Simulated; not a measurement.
Reactions of `N#CBF`.

Gas-phase electronic energies from the program, PBE0-D4/def2-TZVP geometries. CCSD(T)/CBS adds triple-zeta CCSD(T) − MP2 to the extrapolated MP2 energy (def2 sets, frozen cores). Small cases extrapolate CCSD(T) itself. DFT in def2-TZVPP. For Br, Se outer-core shells are correlated without core-valence functions, which leaves a few kJ/mol of doubt a bond. Scalar relativity is left out up to krypton. Each species was taken in one conformer, which may not be the lowest.

| reaction | B2PLYP (kcal/mol) | ωB97X-V (kcal/mol) | ωB97M-V (kcal/mol) | CCSD(T)/CBS(def2) (kcal/mol) |
| --- | --- | --- | --- | --- |
| `N#CBF` + H–F → `FBF` + `C#N` | -29.8 | -29.6 | -29.8 | -28.7 |
| `N#CBF` + `CNC` → `CN(C)BF` + `C#N` | -25.3 | -25.6 | -26.1 | -26.3 |
| `N#CBF` + HBr → `FBBr` + `C#N` | -10.1 | -10.3 | -10.4 | -11.1 |
| `N#CBF` + `OCF` → `FBOCF` + `C#N` | -23.5 | -23.6 | -23.9 | -23.8 |
| `N#CBF` + `OCO` → `N#COCO` + `BF` | 29.8 | 28.6 | 30.1 | 31.9 |
| `N#CBF` + `BO` → `BOC#N` + `BF` | 34.8 | 33.4 | 35.2 | 36.0 |
| `N#CBF` + `C#C[SeH]` → `C#C[Se]BF` + `C#N` | -6.4 | -6.7 | -6.7 | -8.0 |
| `N#CBF` + `FCS` → `FBSCF` + `C#N` | -8.2 | -9.0 | -9.0 | -9.3 |

Largest T1 diagnostic: 0.016, for `BOC#N`.

Extrapolated directly: `N#CBF` + H–F → `FBF` + `C#N`.

Wall-clock times of runs on species here (2 to 12 atoms): PBE0-D4/def2-TZVPP single point (19 runs), 0.15 to 4.8 s each; PBE0-D4/def2-TZVP vibrational analysis (18 runs), 1.2 s to 2.9 min each. They ran on 2 to 4 threads of various AMD EPYC, Arm Neoverse and Intel Xeon processors (where recorded). Some hosts were shared, and the program was a development build.
